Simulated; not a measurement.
Reaction (cleavage of the Si–Al bond): `[F][Al]([SiH3])[SH]` + `NC(Cl)=[Se]` → `[SiH3]NC(Cl)=[Se]` + `[F][AlH][SH]`

Gas-phase electronic energies from the program, PBE0-D4/def2-TZVP geometries. CCSD(T)/CBS is the MP2 limit (def2-TZVPP, def2-QZVPP) plus CCSD(T) − MP2 in def2-TZVPP, frozen cores. This one scheme is used for every species. For Se outer-core shells are correlated without core-valence functions, which leaves a few kJ/mol of doubt a bond. Scalar relativity is left out up to krypton. One conformer a species, not always the lowest.

| species | CCSD(T)/CBS(def2) energy (Eh) |
| --- | --- |
| `[F][Al]([SiH3])[SH]` | -1031.18548 |
| `NC(Cl)=[Se]` | -2954.42713 |
| `[SiH3]NC(Cl)=[Se]` | -3244.72566 |
| `[F][AlH][SH]` | -740.90186 |

Q: Work out ΔE.

A: ΔE = (-3244.72566) + (-740.90186) − (-1031.18548) − (-2954.42713) = -0.01491 Eh = -0.41 eV.

Q: What do rigid-rotor, harmonic-oscillator terms from PBE0-D4/def2-TZVP frequencies (298.15 K, 1 bar) make of the CCSD(T)/CBS value? (Estimate.)

A: Computed: ΔZPE = -0.06 eV, ΔH = -0.49 eV, ΔS = -27 J/(mol·K), ΔG = -0.41 eV. Modes under 50 cm⁻¹ make the entropy rough.

Largest T1 diagnostic among the species: 0.016.

From BLYP to BHLYP (50 % exact exchange), in def2-TZVPP and without D4, ΔE moves by −0.11 eV. Leaving LDA and LC-ωPBE aside and taking each functional with its dispersion term where it has one, the values, not all of them listed here, spread over 0.24 eV, from ωB97M-V to PBE-D4. LDA lies −0.07 eV from PBE without D4. At CCSD(T), def2-SVP lies +0.05 eV from the extrapolated value and def2-TZVPP +0.01 eV.

Wall times of runs on species here (5 to 9 atoms): PBE-D4/def2-TZVPP single point (4 runs), 0.95 to 3.6 s each on 2 to 4 threads; CCSD(T)/def2-SVP single point (4 runs), 0.5 to 8 s each on 2 to 4 threads; PBE0-D4/def2-TZVP relaxation (4 runs), 21 to 52 s each on 2 to 4 threads; CCSD(T)/def2-QZVPP single point, 4.3 min on 2 threads. They ran on various AMD EPYC and Arm Neoverse processors (where recorded). Some hosts were shared, so the times are rough. The program was a development build.
